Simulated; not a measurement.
Results of a calculation; reference values are marked as such.
Problem. Coulomb parameter of the 4f shell of the praseodymium ion Pr2+ in the model configuration [Xe] 4f2 6s1, as a second difference U = [E(n + 1) + E(n - 1) - 2 E(n)] / (1)^2 with all orbitals relaxed. "Bare": the charge of the atom changes with n. "Screened": the 6s shell takes up the change at fixed total charge, which measures U(4f,4f) + U(6s,6s) - 2 U(4f,6s). Code: a radial shooting solver on a logarithmic mesh with Libxc functionals. Model: Dirac Kohn-Sham, LDA (Slater exchange, Perdew-Wang correlation), spin-unpolarised, spherical densities, finite nucleus; open shells are shared between the two j in proportion to 2j + 1; Fermi nuclear charge, rms radius 4.8919 fm. Estimate both.

Solution. U(bare) = 16.389 eV, U(screened by 6s) = 6.803 eV.

Time and hardware: 5 timed runs behind this took 0.14 to 0.16 s of wall time each (median 0.15 s), on one thread (processor not recorded).
